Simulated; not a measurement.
Isolated molecules relaxed with PBE0-D4/def2-TZVP; ΔE leaves out vibrations. CCSD(T)/CBS adds triple-zeta CCSD(T) − MP2 to the extrapolated MP2 energy (def2 sets, frozen cores). DFT in def2-TZVPP. Scalar relativity is left out up to krypton. Each species was taken in one conformer, which may not be the lowest.

Reaction (formal exchange of groups at a C–Zn bond): `[CH3][Zn][CH2]S` + `O[CH2][ZnH]` → `[CH3][Zn][CH2]O` + `S[CH2][ZnH]`

| level | ΔE (kJ/mol) | difference from CCSD(T)/CBS |
| --- | --- | --- |
| PBE-D4 | 0.1 | -0.4 |
| r2SCAN-D4 | 0.0 | -0.5 |
| ωB97X-V | 0.4 | -0.1 |
| PBE | -0.1 | -0.6 |
| r2SCAN | -0.1 | -0.6 |
| HF/def2-TZVPP | 0.8 | 0.3 |
| SCS-MP2/def2-TZVPP | 0.3 | -0.2 |
| CCSD/def2-TZVPP | 0.4 | -0.1 |
| SCS-MP2/def2-QZVPP | 0.5 | 0.0 |
| MP2/CBS(def2) | 0.5 | 0.0 |
| CCSD(T)/CBS | 0.5 | 0 |

Largest T1 diagnostic among the species: 0.014.

Wall-clock times of runs on species here: PBE0-D4/def2-TZVP vibrational analysis (2 runs), 85 s to 1.9 min each. They ran on 2 threads of Arm Neoverse V1. Shared hosts; development build.
